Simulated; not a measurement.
A nudged elastic band was laid between two geometries of C2H7F2NOSi (14 atoms, charge 0, multiplicity 1).

Computed with RKS PBE-D4/def2-SVP.

```json
{
  "movable images": "5",
  "climbing image": "yes",
  "spring": "5.0 eV/Å²",
  "optimiser": "quadratic models (default)",
  "start path": "IDPP",
  "force threshold": "0.05 eV/Å",
  "iteration limit": "60",
  "end points": "relaxed"
}
```

First end point:

```xyz
14
Properties=species:S:1:pos:R:3
N -0.030 -0.584 2.506
Si 0.577 -0.821 0.893
C -0.184 0.421 -0.388
O -1.561 0.273 -0.344
F 0.174 1.714 0.108
C 0.318 0.343 -1.823
F -0.554 1.061 -2.649
H -1.034 -0.746 2.636
H 0.222 0.303 2.952
H 2.062 -0.591 0.901
H 0.245 -2.217 0.443
H -1.913 0.751 -1.128
H 1.335 0.777 -1.908
H 0.330 -0.714 -2.171
```

Last end point:

```xyz
14
Properties=species:S:1:pos:R:3
N 0.110 -0.478 2.490
Si 0.767 -0.589 0.880
C -0.280 0.407 -0.425
O -1.620 0.107 -0.198
F -0.052 1.780 -0.150
C 0.098 0.174 -1.881
F 1.470 0.247 -2.050
H -0.869 -0.759 2.606
H 0.264 0.409 2.977
H 2.151 -0.018 0.907
H 0.759 -2.025 0.433
H -2.163 0.600 -0.849
H -0.257 -0.834 -2.190
H -0.390 0.950 -2.520
```

**Question.** What changes between the two ends?

**Answer.** No bond is made or broken. The dihedral O4–C3–C6–H13 goes from 162 to -49°.

**Question.** What energy profile does the band end with?

**Answer.** It converged. The highest image is number 3 of 0 to 6, 0.34 eV above the first end and 0.26 eV above the last; the last end lies 0.08 eV above the first. A vibrational analysis at the climbing image gives one clearly imaginary mode, 133i cm⁻¹: a first-order saddle point.

| image | path coordinate (Å) | energy (eV) | dihedral O4–C3–C6–H13 (°) |
| --- | --- | --- | --- |
| 0 | 0.00 | 0.00 | 162 |
| 1 | 0.83 | 0.07 | -176 |
| 2 | 1.65 | 0.25 | -148 |
| 3 | 2.48 | 0.34 | -119 |
| 4 | 3.30 | 0.25 | -92 |
| 5 | 4.13 | 0.12 | -67 |
| 6 | 4.95 | 0.08 | -49 |

**Question.** What is the geometry of the highest image?

**Answer.** 
```xyz
14
Properties=species:S:1:pos:R:3
N 0.177 -0.380 2.547
Si 0.764 -0.532 0.916
C -0.335 0.335 -0.426
O -1.620 -0.173 -0.263
F -0.320 1.711 -0.107
C 0.172 0.204 -1.894
F 0.451 1.420 -2.469
H -0.743 -0.791 2.740
H 0.217 0.558 2.955
H 2.116 0.118 0.832
H 0.840 -1.990 0.551
H -2.207 0.239 -0.932
H 1.090 -0.428 -1.933
H -0.615 -0.319 -2.488
```

**Question.** What are the harmonic wavenumbers there?

**Answer.** 133i, 61, 106, 169, 223, 242, 275, 351, 370, 444, 492, 527, 546, 684, 716, 822, 833, 884, 896, 900, 982, 1033, 1107, 1145, 1213, 1320, 1350, 1426, 1504, 2157, 2180, 2925, 2976, 3471, 3563, 3600 cm⁻¹.

Run time: 79 s on 2 threads of Intel(R) Xeon(R) Platinum 8375C CPU @ 2.90GHz (Ice Lake) (shared host), peak memory 0.21 GiB.
